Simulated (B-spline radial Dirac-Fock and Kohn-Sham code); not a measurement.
## Photoemission from Db at 2990 eV, detector at θ = 90°, φ = 0°

System: the free dubnium atom, configuration 1s2 2s2 2p6 3s2 3p6 3d10 4s2 4p6 4d10 4f14 5s2 5p6 5d10 5f14 6s2 6p6 6d3 7s2 (predicted ground configuration). Method: Dirac-Hartree-Slater photoionisation with a Latter tail; cross sections with all multipoles, angular parameters from the dipole term and its interference with E2. Computed with a radial finite-basis atomic code. Thresholds are orbital energies of the model. For linearly polarised light dσ/dΩ = σ/(4π) [1 + β P₂(cos θ) + (δ + γ cos²θ) sin θ cos φ], with θ from the polarisation vector and φ the angle between the beam and the projection of the electron momentum on the plane normal to the polarisation. The dipole factor is 1 + βP₂ and the non-dipole term is the rest of the bracket. Open shells are filled statistically over j.

The run's input, task.json:

```json
{"items": [{
  "Z": 105,
  "q": 0,
  "cfg": [[1, 0, 2], [2, 0, 2], [2, 1, 6], [3, 0, 2], [3, 1, 6], [3, 2, 10], [4, 0, 2], [4, 1, 6], [4, 2, 10], [4, 3, 14], [5, 0, 2], [5, 1, 6], [5, 2, 10], [5, 3, 14], [6, 0, 2], [6, 1, 6], [6, 2, 3], [7, 0, 2]],
  "A": 268,
  "rrms": 5.9599,
  "do": "xps",
  "hv": [62.0, 86.5, 100, 127.0, 162.0, 200, 218.0, 316.0, 352.0, 400, 419.0, 482.0, 527.0, 677.0, 717.0, 735.0, 740.0, 800, 1000, 1120.0, 1253.6, 1980.0, 2020.0, 2990.0, 3010.0, 5340.0, 6000, 6070.0, 8047.8]
}]}
```

Launch: `python xray2_run.py task.json out`

```tsv
subshell	threshold (eV)	σ (kb)	β	γ	δ	dipole factor	non-dipole term	dσ/dΩ (kb/sr)
4s	2324.0	11.1	1.06	1.18	0.014	0.471	+0.014	0.431
4p1/2	2117.3	9.95	0.83	1.05	0.082	0.585	+0.082	0.528
4p3/2	1608.7	50.6	1.04	0.42	0.025	0.479	+0.025	2.03
4d3/2	1281.2	71.2	0.91	0.02	0.012	0.546	+0.012	3.16
4d5/2	1193.3	102	1.21	-0.03	0.010	0.393	+0.010	3.28
4f5/2	760.6	86.0	1.04	0.18	0.091	0.478	+0.091	3.90
4f7/2	735.3	107	1.05	0.21	0.093	0.477	+0.093	4.84
5s	562.3	4.24	1.30	0.89	0.000	0.348	0.000	0.117
5p1/2	473.0	4.08	1.44	0.77	-0.032	0.279	-0.032	0.0800
5p3/2	334.6	14.9	1.35	0.24	-0.010	0.327	-0.010	0.377
5d3/2	203.0	16.4	1.19	-0.04	0.007	0.403	+0.007	0.534
5d5/2	182.7	22.8	1.41	-0.04	0.008	0.297	+0.008	0.554
5f5/2	32.53	11.1	1.15	0.29	0.086	0.427	+0.086	0.455
5f7/2	28.93	13.5	1.13	0.32	0.087	0.435	+0.087	0.562
6s	89.04	0.990	1.35	0.81	-0.002	0.324	-0.002	0.0254
6p1/2	60.07	0.831	1.52	0.65	-0.033	0.241	-0.033	0.0138
6p3/2	36.04	2.43	1.39	0.20	-0.012	0.304	-0.012	0.0564
6d3/2	5.95	0.348	1.23	-0.04	0.008	0.383	+0.008	0.0108
6d5/2	4.60	0.416	1.43	-0.04	0.008	0.285	+0.008	0.00971
7s	8.01	0.0999	1.36	0.80	-0.002	0.320	-0.002	0.00253
```
